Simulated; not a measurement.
A nudged elastic band was laid between two geometries of ClF$_{3}$H$_{3}$O$_{2}$Ta (10 atoms, charge 0, multiplicity 1).

Level of theory: RKS BLYP-D4/def2-SVP.

| Item | Value |
| --- | --- |
| movable images | 9 |
| climbing image | yes |
| spring | 5.0 eV/Å² |
| optimiser | quadratic models (default) |
| start path | through a guess of the saddle point |
| force threshold | 0.05 eV/Å |
| iteration limit | 60 |
| end points | relaxed |

First end point:

```xyz
10
Properties=species:S:1:pos:R:3
Ta -0.037 0.113 0.202
O 1.956 -0.214 0.341
H 2.325 -0.738 1.077
Cl -0.108 -0.189 2.582
F 0.293 0.573 -1.614
F -1.431 1.387 0.330
O -0.848 -1.543 -0.155
H -1.368 -2.271 0.226
F 1.253 2.039 0.569
H 1.975 1.345 0.527
```

Last end point:

```xyz
10
Properties=species:S:1:pos:R:3
Ta -0.258 0.510 0.354
O 1.898 -0.416 0.397
H 2.204 -0.412 1.331
Cl 0.001 -0.008 2.691
F 0.332 0.713 -1.457
F -1.929 1.369 0.333
O -0.846 -1.261 -0.003
H -0.722 -2.211 -0.159
F 0.794 2.082 0.705
H 2.535 0.134 -0.107
```

Problem. Which bonds break or form, and what moves?

Solution. Bonds broken: F9–H10. Bonds formed: O2–H10.

Problem. Give the energies along the band, and the barrier.

Solution. The forces met the threshold. The highest image is number 2 of 0 to 10, 0.6 kJ/mol above the first end and 82.9 kJ/mol above the last; the last end lies 82.3 kJ/mol below the first. The top lies less than 8 meV above the higher end, about what the thresholds resolve: that end is a shoulder or a very shallow well. A vibrational analysis at the climbing image gives one clearly imaginary mode, 242i cm⁻¹: a first-order saddle point. The orbitals stay closed-shell, which can raise the energy where a bond breaks towards radicals; this wasn't checked here.

```json
{"image": "0", "path coordinate (Å)": "0.00", "energy (kJ/mol)": "0.0", "F9–H10 (Å)": "1.00", "O2–H10 (Å)": "1.57"}
{"image": "1", "path coordinate (Å)": "0.13", "energy (kJ/mol)": "0.1", "F9–H10 (Å)": "1.02", "O2–H10 (Å)": "1.51"}
{"image": "2", "path coordinate (Å)": "0.25", "energy (kJ/mol)": "0.6", "F9–H10 (Å)": "1.07", "O2–H10 (Å)": "1.39"}
{"image": "3", "path coordinate (Å)": "0.53", "energy (kJ/mol)": "-13.8", "F9–H10 (Å)": "1.30", "O2–H10 (Å)": "1.14"}
{"image": "4", "path coordinate (Å)": "0.80", "energy (kJ/mol)": "-47.2", "F9–H10 (Å)": "1.57", "O2–H10 (Å)": "1.02"}
{"image": "5", "path coordinate (Å)": "1.07", "energy (kJ/mol)": "-65.8", "F9–H10 (Å)": "1.84", "O2–H10 (Å)": "0.99"}
{"image": "6", "path coordinate (Å)": "1.34", "energy (kJ/mol)": "-74.1", "F9–H10 (Å)": "2.10", "O2–H10 (Å)": "0.99"}
{"image": "7", "path coordinate (Å)": "1.62", "energy (kJ/mol)": "-78.2", "F9–H10 (Å)": "2.31", "O2–H10 (Å)": "0.98"}
{"image": "8", "path coordinate (Å)": "1.89", "energy (kJ/mol)": "-80.7", "F9–H10 (Å)": "2.48", "O2–H10 (Å)": "0.98"}
{"image": "9", "path coordinate (Å)": "2.16", "energy (kJ/mol)": "-81.9", "F9–H10 (Å)": "2.65", "O2–H10 (Å)": "0.98"}
{"image": "10", "path coordinate (Å)": "2.43", "energy (kJ/mol)": "-82.3", "F9–H10 (Å)": "2.74", "O2–H10 (Å)": "0.98"}
```

Problem. What is the geometry of the highest image?

Solution. 
```xyz
10
Properties=species:S:1:pos:R:3:forces:R:3
Ta -0.058 0.164 0.212 0.00 0.00 0.00
O 1.976 -0.192 0.352 0.00 0.00 0.00
H 2.322 -0.680 1.125 0.00 0.00 0.00
Cl -0.088 -0.134 2.593 0.00 0.00 0.00
F 0.303 0.565 -1.611 0.00 0.00 0.00
F -1.472 1.413 0.307 0.00 0.00 0.00
O -0.858 -1.496 -0.119 0.00 0.00 0.01
H -1.317 -2.309 0.148 0.00 0.00 0.00
F 1.242 1.980 0.559 0.00 -0.01 0.00
H 1.959 1.190 0.521 -0.01 0.01 0.00
```

Run time: 6.3 min on 4 threads of Arm Neoverse V2 (shared host), peak memory 0.21 GiB.
